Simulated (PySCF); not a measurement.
Isomers of C5H8Si.

All values: CAM-B3LYP/def2-SVPD (PySCF) at PBE0-D3(BJ)/def2-SVP geometries, gas phase, one conformer each. Core orbitals are frozen in the response; Δα² is half the sum of the squared differences of the principal polarisabilities.

Question: Rank by mean static polarisability, lowest first.
A. `C#C[C@]1(C)C[SiH2]1`
B. `CC#C[SiH]1CC1`
C. `CC1=CC=C[SiH2]1`
D. `C[SiH]1C=CC=C1`

Answer: D (12.11 Å³), C (12.39 Å³), A (12.88 Å³), B (13.14 Å³).

Question: Rank by vertical ionisation energy (ΔSCF), highest first.
A. `CC#C[SiH]1CC1`
B. `[CH:1]#[C:2][SiH:3]1[CH2:4][CH2:5][CH2:6]1` with C2–Si3–C4–C5 -136°, Si3–C4–C5–C6 23°, C4–C5–C6–Si3 -23°, C2–Si3–C6–C5 136°
C. `C1=C[SiH](C=C1)C`

Answer: B (9.84 eV), C (8.64 eV), A (8.47 eV).

Question: Rank by HOMO–LUMO gap, lowest first.
A. `C#C[C@]1(C)C[SiH2]1`
B. `C[SiH]1C=CC=C1`
C. `CC1=CC=C[SiH2]1`
D. `[CH:1]#[C:2][SiH:3]1[CH2:4][CH2:5][CH2:6]1` with C2–Si3–C4–C5 -136°, Si3–C4–C5–C6 23°, C4–C5–C6–Si3 -23°, C2–Si3–C6–C5 136°

Answer: C (7.46 eV), B (7.59 eV), A (8.54 eV), D (9.75 eV).

All values together:

```
             SMILES  μ (D)  HOMO (eV)  LUMO (eV)  α (Å³)  Δα (Å³)  ΔSCF removal energy (eV)
    CC1=CC=C[SiH2]1   0.61      -7.74      -0.29   12.39     5.10                      8.41
C#C[C@]1(C)C[SiH2]1   1.10      -7.74       0.80   12.88     4.71                         –
     C[SiH]1C=CC=C1   0.56      -7.93      -0.35   12.11     4.53                      8.64
      C#C[SiH]1CCC1   0.45      -9.08       0.67   12.18     5.55                      9.84
      CC#C[SiH]1CC1   1.61      -7.74       0.91   13.14     8.15                      8.47
```

Conformers: `[CH:1]#[C:2][SiH:3]1[CH2:4][CH2:5][CH2:6]1` with C2–Si3–C4–C5 -136°, Si3–C4–C5–C6 23°, C4–C5–C6–Si3 -23°, C2–Si3–C6–C5 136°.

A dash marks a removal energy that wasn't run or isn't settled.

Timing: 5 timed runs behind this (TDDFT CAM-B3LYP/def2-SVPD; inputs of 14 atoms) took 60 s to 2.3 min of wall time each (median 94 s), on one thread of Arm Neoverse N1 or Arm Neoverse V1. The hosts were shared with other jobs, which can slow a run.
